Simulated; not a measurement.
Reactions of AlClH4Si, SMILES `[AlH2][SiH2]Cl`.

Program: an electronic-structure code. Geometries: PBE0-D4/def2-TZVP. ΔE: electronic, gas phase. CBS: MP2 limit from def2 TZ/QZ plus the TZ coupled-cluster correction, frozen cores. This one scheme is used for every species. For Br outer-core shells are correlated without core-valence functions, which leaves a few kJ/mol of doubt a bond. Scalar relativity is left out up to krypton. Each species was taken in one conformer, which may not be the lowest.

Order these by ΔE at CCSD(T)/CBS, lowest first. (An estimate is asked.)
A. `[AlH2][SiH2]Cl` + `F[SiH3]` → `F[SiH2][SiH2]Cl` + `[AlH3]`
B. `[AlH2][SiH2]Cl` + `O[SiH](O)F` → `O[SiH](F)O[SiH2]Cl` + `[AlH3]`
C. `[AlH2][SiH2]Cl` + `C[NH][AlH2]` → `C[N]([AlH2])[AlH2]` + `[SiH3]Cl`
D. `[AlH2][SiH2]Cl` + `O[SiH](O)Br` → `O[SiH](Br)[O][AlH2]` + `[SiH3]Cl`
E. `[AlH2][SiH2]Cl` + `O[SiH2]S` → `O[SiH2]S[SiH2]Cl` + `[AlH3]`
F. `[AlH2][SiH2]Cl` + CH₃NH₂ → `CN[SiH2][AlH2]` + HCl

D (-169.1 kJ/mol), B (-120.6 kJ/mol), C (-87.4 kJ/mol), E (-68.2 kJ/mol), A (+12.7 kJ/mol), F (+58.8 kJ/mol).

Largest T1 diagnostic: 0.012, for `C[N]([AlH2])[AlH2]`.

Wall-clock times of runs on species here: PBE0-D4/def2-TZVP vibrational analysis (12 runs), 1.5 s to 3.5 min each. They ran on 2 to 4 threads of various AMD EPYC and Arm Neoverse processors (where recorded). Some shared hosts; development build.
